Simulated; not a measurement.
Consider the redistribution: `COB(C)[SeH]` + `OC(O)(F)[SiH3]` → `OC(F)([SiH3])[SeH]` + `COB(C)O`.

Calculated with an electronic-structure code (gas phase, PBE0-D4/def2-TZVP geometries, no zero-point term in ΔE). CBS: MP2 limit from def2 TZ/QZ plus the TZ coupled-cluster correction, frozen cores. For Se outer-core shells are correlated without core-valence functions, which leaves a few kJ/mol of doubt a bond. Scalar relativity is left out up to krypton. Each species was taken in one conformer, which may not be the lowest.

| species | CCSD(T)/CBS(def2) energy (Eh) |
| --- | --- |
| `COB(C)[SeH]` | -2581.06828 |
| `OC(O)(F)[SiH3]` | -580.26475 |
| `OC(F)([SiH3])[SeH]` | -2905.77943 |
| `COB(C)O` | -255.57080 |

**Question.** Work out ΔE.

**Answer.** ΔE = (-2905.77943) + (-255.57080) − (-2581.06828) − (-580.26475) = -0.01720 Eh = -45.2 kJ/mol.

Largest T1 diagnostic among the species: 0.013.

In def2-TZVPP, CCSD(T) changes the Hartree–Fock value by −4.8 kJ/mol (the triples alone add −0.2 kJ/mol) and MP2 changes it by −6.0 kJ/mol. From PBE to PBE0 (25 % exact exchange), in def2-TZVPP and without D4, ΔE moves by +3.5 kJ/mol.

Wall times of runs on species here (10 to 12 atoms): PBE0-D4/def2-TZVPP single point (4 runs), 2.2 to 3.8 s each; CCSD(T)/def2-TZVPP single point (4 runs), 1.8 to 4.9 min each. They ran on 4 threads of Arm Neoverse V2 or virtual AMD Turin (where recorded). Some hosts were shared, and the program was a development build.
